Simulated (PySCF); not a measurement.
CdF$_{2}$, singlet, geometry from GFN2-xTB (which is strongly bent here, whereas the free molecule is linear and so has no dipole moment) (core potentials on Cd).

PySCF was given this input:
```python
from pyscf import gto, scf, solvent

mol = gto.M(
    atom='''
Cd    0.307784   -0.021397   -0.079570
F    -1.004021    1.167978   -0.795431
F    -0.637491   -1.053861    1.219804
''',
    basis='def2-svpd',
    ecp={'Cd': 'def2-svpd'},
    charge=0,
    spin=0,
    verbose=4,
)

mf = scf.RHF(mol)
mf = mf.PCM()
mf.with_solvent.method = 'COSMO'
mf.with_solvent.eps = 19.264
mf.kernel()
```

**Question.** Predict the nuclear repulsion energy from HF/def2-SVPD, COSMO(2-propanol) (PySCF).

**Answer.** 113.9270 Eh

**Question.** Estimate the HOMO-LUMO gap that HF/def2-SVPD, COSMO(2-propanol) returns for this input.

**Answer.** 14.54 eV

**Question.** Estimate the total energy that HF/def2-SVPD, COSMO(2-propanol) returns for this input.

**Answer.** -365.6140 Eh

**Question.** Give the number of basis functions at the level HF/def2-SVPD, COSMO(2-propanol).

**Answer.** 80

**Question.** Give the dipole moment at the level HF/def2-SVPD, COSMO(2-propanol).

**Answer.** 9.10 D

**Question.** What is the computed Mulliken (on the basis functions themselves) charges in atom order (HF/def2-SVPD, COSMO(2-propanol))?

**Answer.** Cd1 1.83, F2 -0.91, F3 -0.91
